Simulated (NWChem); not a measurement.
# C4H10N, doublet; SMILES CC[N]CC

```xyz
15

C     -2.4459     0.0089    -0.3897
C     -1.1949     0.0073     0.4687
N      0.0000     0.0000    -0.3127
C      1.1949    -0.0073     0.4687
C      2.4459    -0.0089    -0.3897
H     -2.4647     0.8941    -1.0428
H     -2.4723    -0.8816    -1.0351
H     -3.3553     0.0155     0.2301
H     -1.1916     0.8882     1.1487
H     -1.1987    -0.8678     1.1562
H      1.1916    -0.8882     1.1487
H      1.1987     0.8678     1.1562
H      2.4723     0.8816    -1.0351
H      2.4647    -0.8941    -1.0428
H      3.3553    -0.0155     0.2301
```
Atoms are numbered in this order, from 1.

Results from NWChem. Pople sets run with spherical d functions. Spin-unrestricted. In the optimisation the excess spin sits in b (C2, its own frame). All runs use the structure optimised with PBE0/def2-SVP, spin-unrestricted. No frequency run checked for a minimum. No stability test was run on the SCF state. Level: B3LYP/6-31G* with SMD (1 M gas to 1 M solution), gas-phase geometry. Reactions with the solvent are ignored.

**Question.** Among these, which solvent gives the highest value of “cavity-dispersion-structure term (kcal/mol)”?
(A) ethyl acetate
(B) N,N-dimethylformamide
(C) diethyl ether
(D) water

**Answer.** B, N,N-dimethylformamide. Values: water -1.8; diethyl ether -1.5; ethyl acetate -1.0; N,N-dimethylformamide 0.0
